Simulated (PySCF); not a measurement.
Start geometry of Ag(PMe3)Br, `C[P](C)(C)->[Ag][Br]` from a GFN2-xTB structure with every atom displaced at random (by about 0.03 Å) (Å):
```
atom  x, y, z in Å
Ag1    0.0680   -0.0856   -2.7140
P2    -0.0194   -0.0166   -0.2847
C3     1.1976   -1.0414    0.5341
C4     0.3641    1.6183    0.5354
C5    -1.5382   -0.5933    0.5253
H6     1.1458   -0.9378    1.6355
H7     2.2813   -0.7113    0.2618
H8     1.1790   -2.0579    0.2457
H9     1.2232    2.0336    0.3008
H10   -0.5241    2.3000    0.2707
H11    0.2167    1.4837    1.6561
H12   -2.3498    0.0533    0.2671
H13   -1.8225   -1.5717    0.2382
H14   -1.4638   -0.5081    1.6607
Br15   0.0094   -0.0411   -5.0886
```

What comes out of this run: PBE0-D3(BJ)/def2-SVP geometry optimisation, gas phase, def2 core potentials past Kr (PySCF)?

```
atom  x, y, z in Å
Ag1   -0.171    0.183   -2.565
P2    -0.013    0.009   -0.225
C3     1.315   -1.087    0.387
C4     0.303    1.588    0.641
C5    -1.513   -0.637    0.596
H6     1.331   -1.121    1.488
H7     2.285   -0.724    0.019
H8     1.160   -2.102   -0.007
H9     1.252    2.014    0.285
H10   -0.500    2.301    0.402
H11    0.353    1.444    1.731
H12   -2.368    0.012    0.356
H13   -1.733   -1.644    0.213
H14   -1.384   -0.682    1.689
Br15  -0.351    0.371   -4.966
```

The energy falls by 0.752 eV over 19 energy and gradient evaluations, the largest force component goes from 0.1475 to 4.4e-04 Eh/bohr, and the atoms move by 0.088 Å rms after alignment. The bond that changes most is C4–H9 (ends: carbon bonded to P and 3 H; hydrogen on carbon), which lengthens by 0.117 Å. Bonds longer at the end by more than 0.005 Å: 7 of 14; shorter: 7. Among the angles that change most is H10–C4–H11, from 101.3° to 109.4°. Among the dihedrals that turn most is Ag1–P2–C4–H10, from 69° to 58°. Rotational constants go from 3679, 428.5, 426.5 to 3584, 438.8, 438.8 MHz. The orientation of the end geometry is arbitrary; only internal coordinates are fixed.

The run used 168 basis functions and 106 SCF cycles in all.

Not checked by PBE0-D3(BJ)/def2-SVP frequencies.

The PBE0-D3(BJ)/def2-SVP geometry optimisation behind this (15 atoms in its input) took 7.3 min of wall time on one thread of Intel Xeon Platinum 8259CL, with a peak memory of 0.73 GiB. The host was shared, so the time is rough.
